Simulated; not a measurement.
The numbers below are computed, except where a source is named.
Md81+, configuration [Ar] 3d2.

Level of theory: non-relativistic Kohn-Sham, TPSS, spin-polarised, spherical densities, point nucleus; open shells are filled with parallel spins first (spin-orbit coupling, left out, can overturn this in heavy ions); meta-GGA in the generalised Kohn-Sham scheme; relativity is left out, which matters for an element this heavy (a radial shooting solver on a logarithmic mesh with Libxc functionals).

Energy parts (eV):
part                       energy
total                  -652926.64
kinetic                 652898.75
electron-nucleus      -1360186.06
Hartree                  60952.49
exchange-correlation     -6591.82

Orbitals (lengths in bohr, moments of r in powers of bohr; r(90%) holds 90 % of the orbital's charge):
| orbital | occ. | eigenvalue (eV) | <r^2> | <r> | <r^4> | r(90%) |
|---|---|---|---|---|---|---|
| 1s up | 1 | -129005.3 | 0.0002988 | 0.01496 | 2.245e-07 | 0.0266 |
| 1s down | 1 | -129005.2 | 0.0002988 | 0.01496 | 2.245e-07 | 0.0266 |
| 2s up | 1 | -28348.54 | 0.004478 | 0.06189 | 0.00003321 | 0.0945 |
| 2s down | 1 | -28330.28 | 0.004475 | 0.06186 | 0.00003317 | 0.0945 |
| 2p up | 3 | -27774.82 | 0.003278 | 0.05213 | 0.00002041 | 0.0838 |
| 2p down | 3 | -27761.40 | 0.003274 | 0.05211 | 0.00002037 | 0.0837 |
| 3s up | 1 | -11554.63 | 0.02407 | 0.1456 | 0.0008370 | 0.210 |
| 3s down | 1 | -11539.13 | 0.02411 | 0.1457 | 0.0008396 | 0.210 |
| 3p up | 3 | -11316.10 | 0.02159 | 0.1369 | 0.0006994 | 0.202 |
| 3p down | 3 | -11297.87 | 0.02163 | 0.1371 | 0.0007022 | 0.202 |
| 3d up | 2 | -10932.17 | 0.01578 | 0.1172 | 0.0004081 | 0.178 |
| 3d down | 0 | -10906.83 | 0.01582 | 0.1173 | 0.0004104 | 0.178 |

The highest occupied level is 3d up at -10932.2 eV. The spin density at the nucleus is -11.10 e/bohr^3 (1s -1.08, 2s -42.88, 3s 32.86). Spin moment in Bohr magnetons: 2. The electron density at the nucleus is 7.436e+05 e/bohr^3. Virial ratio -V/T = 2.00004. Summed over all electrons, <r^2> = 0.2386 bohr^2, which gives a Langevin (diamagnetic) susceptibility term of -0.189 x 10^-6 cm^3/mol. The density falls to 0.001 e/bohr^3 at r = 0.45 bohr. For comparison, the ionisation energy in NIST's Atomic Spectra Database is 11350 eV (theoretical). In exact Kohn-Sham theory the highest level is minus the ionisation energy, but local and semilocal functionals leave it too shallow, through self-interaction and a potential that decays too fast; potentials with the right tail come closer.

The run behind this took 0.1 s of wall time on one thread (processor not recorded).
